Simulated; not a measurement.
Fe2+, 24 electrons, occupied as [Ar] 3d5.5 4f0.5 (fractional occupations, a model configuration).

All-electron calculation, non-relativistic Kohn-Sham, LDA (Slater exchange, Perdew-Wang correlation), spin-unpolarised, spherical densities, point nucleus. Program: a radial shooting solver on a logarithmic mesh with Libxc functionals.

Energy parts (eV):
total: -34278.521
kinetic: 34238.293
electron-nucleus: -81042.614
Hartree: 13945.876
exchange-correlation: -1420.075

Orbitals (lengths in bohr, moments of r in powers of bohr; r(90%) holds 90 % of the orbital's charge):
| orbital | occ. | eigenvalue (eV) | <1/r> | r(90%) |
|---|---|---|---|---|
| 1s | 2 | -6943.461 | 25.47 | 0.106 |
| 2s | 2 | -829.9630 | 5.452 | 0.419 |
| 2p | 6 | -720.7733 | 5.412 | 0.388 |
| 3s | 2 | -116.5766 | 1.727 | 1.23 |
| 3p | 6 | -84.5596 | 1.607 | 1.32 |
| 3d | 5.5 | -32.3393 | 1.281 | 1.75 |
| 4s | 0 | -23.2660 | 0.5482 | 3.53 |
| 4p | 0 | -17.0081 | 0.4617 | 4.22 |
| 4f | 0.5 | -5.4594 | 0.1716 | 9.48 |

The highest occupied level is 4f at -5.459 eV. The configuration is held as typed, so some empty levels lie below it. Summed over all electrons, <r^2> = 38.79 bohr^2, which gives a Langevin (diamagnetic) susceptibility term of -30.7 x 10^-6 cm^3/mol.

Time and hardware: the run behind this took 0.07 s on one thread (processor not recorded).
